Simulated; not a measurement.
**Nudged elastic band run: AlCl2H6NSi**

The input (input.yaml):

```yaml
crystal:
  periodic: [false, false, false]
  atoms:
    - { symbol: Al, position_ang: [-0.629502, -0.448569, -0.525029] }
    - { symbol: Si, position_ang: [1.052775, -1.278772, 1.03112] }
    - { symbol: Cl, position_ang: [-0.295649, -0.774804, -2.614366] }
    - { symbol: Cl, position_ang: [-2.678563, -0.572572, 0.080745] }
    - { symbol: H, position_ang: [0.029798, 1.971423, 0.283733] }
    - { symbol: "N", position_ang: [-0.455853, 1.584189, -0.527767] }
    - { symbol: H, position_ang: [2.44519, -0.904404, 0.604992] }
    - { symbol: H, position_ang: [0.869165, -0.689867, 2.40288] }
    - { symbol: H, position_ang: [1.022635, -2.768194, 1.183881] }
    - { symbol: H, position_ang: [0.035021, 1.891503, -1.370538] }
    - { symbol: H, position_ang: [-1.395118, 1.990168, -0.54965] }
basis:
  gaussian: { orbitals: def2-SVP }
hamiltonian:
  xc: pbe0
  dispersion: d4
neb:
  order_check: false
  images: 5
  f_tol: 0.05
  max_iterations: 60
  final_atoms:
    - { symbol: Al, position_ang: [-0.91369894, 0.14469591, -0.85752692] }
    - { symbol: Si, position_ang: [1.20058061, -1.06952908, 1.22730573] }
    - { symbol: Cl, position_ang: [0.22709758, -1.04393013, -2.17770528] }
    - { symbol: Cl, position_ang: [-2.39812574, -0.77768459, 0.31929328] }
    - { symbol: H, position_ang: [0.49685377, 0.12399801, 0.6104063] }
    - { symbol: "N", position_ang: [-0.95133806, 1.8884288, -1.08716643] }
    - { symbol: H, position_ang: [2.59649601, -1.03759092, 0.71475522] }
    - { symbol: H, position_ang: [1.15350425, -0.82725757, 2.69592715] }
    - { symbol: H, position_ang: [0.49971488, -2.32324965, 0.86227395] }
    - { symbol: H, position_ang: [-0.35727417, 2.39836809, -1.73057441] }
    - { symbol: H, position_ang: [-1.55391119, 2.52385213, -0.57698759] }
  initial_path:
    images:
      - { positions_ang: [[-0.629502, -0.448569, -0.525029], [1.052775, -1.278772, 1.03112], [-0.295649, -0.774804, -2.614366], [-2.678563, -0.572572, 0.080745], [0.029798, 1.971423, 0.283733], [-0.455853, 1.584189, -0.527767], [2.44519, -0.904404, 0.604992], [0.869165, -0.689867, 2.40288], [1.022635, -2.768194, 1.183881], [0.035021, 1.891503, -1.370538], [-1.395118, 1.990168, -0.54965]] }
      - { positions_ang: [[-0.74929036, -0.47302082, -0.64838936], [1.02096673, -1.14506625, 1.00690889], [-0.30827036, -0.8737829, -2.65450211], [-2.72665138, -0.68139487, 0.01775353], [0.07516774, 1.52134855, 0.23986126], [-0.45131478, 1.59456433, -0.52356311], [2.41466354, -0.83057599, 0.57963089], [0.8840535, -0.54595887, 2.36723845], [0.97891331, -2.61689574, 1.2121309], [0.09893699, 1.97452345, -1.2682889], [-1.23727594, 2.0763601, -0.32877944]] }
      - { positions_ang: [[-0.86907872, -0.49747265, -0.77174973], [0.98915846, -1.0113605, 0.98269778], [-0.32089171, -0.9727618, -2.69463822], [-2.77473976, -0.79021773, -0.04523793], [0.12053749, 1.0712741, 0.19598953], [-0.44677656, 1.60493967, -0.51935922], [2.38413708, -0.75674797, 0.55426978], [0.89894201, -0.40205074, 2.3315969], [0.93519162, -2.46559747, 1.2403808], [0.16285298, 2.0575439, -1.1660398], [-1.07943387, 2.1625522, -0.10790888]] }
      - { positions_ang: [[-0.98886708, -0.52192447, -0.89511009], [0.95735019, -0.87765475, 0.95848667], [-0.33351307, -1.0717407, -2.73477433], [-2.82282815, -0.8990406, -0.1082294], [0.16590723, 0.62119965, 0.15211779], [-0.44223835, 1.615315, -0.51515533], [2.35361062, -0.68291996, 0.52890866], [0.91383051, -0.25814261, 2.29595536], [0.89146993, -2.31429921, 1.2686307], [0.22676897, 2.14056435, -1.0637907], [-0.92159181, 2.24874429, 0.11296168]] }
      - { positions_ang: [[-0.96381103, -0.29971767, -0.88258237], [1.03842699, -0.94161286, 1.04809302], [-0.14664285, -1.06247051, -2.54908464], [-2.68126068, -0.8585886, 0.03427816], [0.27622274, 0.45546577, 0.30488063], [-0.61193825, 1.70635294, -0.7058257], [2.43457242, -0.80114361, 0.59085752], [0.99372176, -0.4478476, 2.42927929], [0.76088492, -2.31728269, 1.13317845], [0.03208792, 2.22649893, -1.28605194], [-1.13236494, 2.34044691, -0.11702141]] }
      - { positions_ang: [[-0.93875499, -0.07751088, -0.87005464], [1.1195038, -1.00557097, 1.13769937], [0.04022737, -1.05320032, -2.36339496], [-2.53969321, -0.8181366, 0.17678572], [0.38653826, 0.28973189, 0.45764347], [-0.78163816, 1.79739087, -0.89649607], [2.51553421, -0.91936727, 0.65280637], [1.073613, -0.63755258, 2.56260322], [0.6302999, -2.32026617, 0.9977262], [-0.16259312, 2.31243351, -1.50831317], [-1.34313806, 2.43214952, -0.3470045]] }
      - { positions_ang: [[-0.91369894, 0.14469591, -0.85752692], [1.20058061, -1.06952908, 1.22730573], [0.22709758, -1.04393013, -2.17770528], [-2.39812574, -0.77768459, 0.31929328], [0.49685377, 0.12399801, 0.6104063], [-0.95133806, 1.8884288, -1.08716643], [2.59649601, -1.03759092, 0.71475522], [1.15350425, -0.82725757, 2.69592715], [0.49971488, -2.32324965, 0.86227395], [-0.35727417, 2.39836809, -1.73057441], [-1.55391119, 2.52385213, -0.57698759]] }
```

Command:

```bash
$ dft run input.yaml --threads 2 --pin off --max-ram 3072MiB --backend cpu --events-out ev --progress --plain --runs-dir out
```

Output, in part (warnings, iteration lines, the closing report on the highest movable image, with atoms numbered from 0):

```
NEB end point (image 0): max|allowed force component| = 2.775e-2 eV/Å (the criterion of neb.relax_end_points is 1.000e-2)
NEB end point (image 6): max|allowed force component| = 2.152e-2 eV/Å (the criterion of neb.relax_end_points is 1.000e-2)
NEB iter   1: max|band force component| = 4.977e0 eV/Å  barrier→ = 2.4210 eV  barrier← = 1.6939 eV  Δτ_max = 0.2000 Å  (174 SCF iters)
NEB iter   2: max|band force component| = 1.684e0 eV/Å  barrier→ = 1.6827 eV  barrier← = 0.9556 eV  Δτ_max = 0.2000 Å  (138 SCF iters)
NEB iter   3: max|band force component| = 2.983e0 eV/Å  barrier→ = 1.9101 eV  barrier← = 1.1829 eV  Δτ_max = 0.1004 Å  (138 SCF iters)
NEB iter   4: max|band force component| = 1.063e0 eV/Å  barrier→ = 1.7369 eV  barrier← = 1.0098 eV  CI = image 3  Δτ_max = 0.1930 Å  (136 SCF iters)
NEB iter   5: max|band force component| = 4.117e-1 eV/Å  barrier→ = 1.8158 eV  barrier← = 1.0886 eV  CI = image 3  Δτ_max = 0.0808 Å  (142 SCF iters)
NEB iter   6: max|band force component| = 1.647e-1 eV/Å  barrier→ = 1.8065 eV  barrier← = 1.0794 eV  CI = image 3  Δτ_max = 0.0284 Å  (139 SCF iters)
NEB iter   7: max|band force component| = 1.143e-1 eV/Å  barrier→ = 1.8047 eV  barrier← = 1.0775 eV  CI = image 3  Δτ_max = 0.0240 Å  (121 SCF iters)
NEB iter   8: max|band force component| = 3.714e-2 eV/Å  barrier→ = 1.8036 eV  barrier← = 1.0765 eV  CI = image 3  Δτ_max = 0.0000 Å  (251 SCF iters)
Total energy: -41081.34997103 eV, -1509.7117654963 hartree
Atom 0 at    -0.871925    -0.240875    -0.777701 Å, force     0.016279    -0.002204     0.014475 eV/Å
Atom 1 at     1.023055    -0.832459     0.997515 Å, force    -0.013045    -0.027420     0.004004 eV/Å
Atom 2 at    -0.118321    -1.116805    -2.535699 Å, force    -0.007031     0.001477    -0.003840 eV/Å
Atom 3 at    -2.669184    -0.875049     0.112346 Å, force     0.005077     0.003362     0.000221 eV/Å
Atom 4 at     0.301390     0.680844     0.253931 Å, force    -0.023349     0.018340    -0.044482 eV/Å
Atom 5 at    -0.503150     1.573824    -0.576056 Å, force     0.015824    -0.019961     0.019889 eV/Å
Atom 6 at     2.444998    -0.779530     0.543095 Å, force     0.010621     0.011785     0.005219 eV/Å
Atom 7 at     0.932213    -0.454399     2.440580 Å, force     0.002138     0.000112     0.012321 eV/Å
Atom 8 at     0.552220    -2.251570     0.872524 Å, force    -0.000938     0.001159    -0.003740 eV/Å
Atom 9 at     0.031801     2.097492    -1.266484 Å, force     0.007240     0.003781    -0.013137 eV/Å
Atom 10 at    -1.123198     2.198629    -0.064050 Å, force    -0.012817     0.009570     0.009069 eV/Å
Dipole moment:     0.168409     0.756339     0.101726 e Å
```

The forces met the threshold. Neighbouring images differ by up to 1.2 eV, so the band resolves the path poorly. A vibrational analysis at the climbing image gives one clearly imaginary mode, 1244i cm⁻¹: a first-order saddle point. The orbitals stay closed-shell, which can raise the energy where a bond breaks towards radicals; this wasn't checked here.

Final band (atoms are numbered from 1 in the order of the input):

| image | path coordinate (Å) | energy (eV) | Al1–Si2 (Å) | H5–N6 (Å) | Si2–H5 (Å) |
| --- | --- | --- | --- | --- | --- |
| 0 | 0.00 | 0.00 | 2.44 | 1.02 | 3.49 |
| 1 | 0.72 | 0.07 | 2.43 | 1.02 | 3.02 |
| 2 | 1.43 | 0.58 | 2.46 | 1.04 | 2.47 |
| 3 | 2.15 | 1.80 | 2.66 | 1.46 | 1.83 |
| 4 | 2.81 | 1.02 | 3.01 | 2.16 | 1.53 |
| 5 | 3.47 | 0.77 | 3.19 | 2.59 | 1.51 |
| 6 | 4.13 | 0.73 | 3.21 | 2.84 | 1.52 |

Time of the run: 2.8 min on 2 threads of Arm Neoverse V1, on a shared host, peak memory 0.29 GiB.
